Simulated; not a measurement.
The gradient vanishes at this geometry of CH5 (charge -1), reached from a start meant as [CH5]−, here in pieces CH4 + H.

```xyz
6

C      0.0000    -0.4524     0.0000
H      0.0000    -0.0558     1.0122
H      0.8766    -0.0559    -0.5062
H      0.0000     2.7249     0.0001
H     -0.8766    -0.0559    -0.5062
H      0.0000    -1.5477     0.0000
```
Charge -1, spin multiplicity 1.

### Question
Is this stationary point a minimum or a saddle point for frozen-core MP2/def2-TZVPD, restricted? Give the evidence from the Hessian.

### Answer
Saddle of order 2, 115i, 115i cm⁻¹. Harmonic wavenumbers (cm⁻¹): 115i, 115i, 320, 1315, 1320, 1320 (the lowest ones). The lowest imaginary mode moves mainly H2, H4, H6, H3, H5. Stepping along the imaginary modes and relaxing lowers the energy by 2.90 kcal/mol: the bonds are kept (pieces CH4 + H), in a shape that is tetrahedral (that point against this one: another conformation or arrangement), and the point group is then C3v (minimum). Which piece holds the charge is not read from the run.
